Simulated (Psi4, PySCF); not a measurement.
Psi4 was given this input:
```
memory 2 GB

molecule {
0 1
Ga    1.56446201    0.01320108    0.00068489
Ga   -1.56446201   -0.01320108   -0.00068489
F    -0.01047728    1.24119614    0.00902794
H     2.15845771    0.00795785    1.41089961
H     2.15951905    0.02847765   -1.40900930
F     0.01047728   -1.24119614   -0.00902794
H    -2.15951905   -0.02847765    1.40900930
H    -2.15845771   -0.00795785   -1.41089961
}

set {
  basis sto-3g
  scf_type pk
  puream true
  d_convergence 1e-8
}

energy('scf')
print_variables()
```

**Question.** Convert this to an input for PySCF.

**Answer.** This is not unique; one that fits is 
```python
from pyscf import gto, scf

mol = gto.M(
    atom='''
Ga    1.56446201    0.01320108    0.00068489
Ga   -1.56446201   -0.01320108   -0.00068489
F    -0.01047728    1.24119614    0.00902794
H     2.15845771    0.00795785    1.41089961
H     2.15951905    0.02847765   -1.40900930
F     0.01047728   -1.24119614   -0.00902794
H    -2.15951905   -0.02847765    1.40900930
H    -2.15845771   -0.00795785   -1.41089961
''',
    basis='sto-3g',
    verbose=4,
)

mf = scf.RHF(mol)
mf.kernel()
```

Both were run: Psi4 gave -4000.262386 Eh and PySCF -4000.262386 Eh, 0.000 mEh apart.
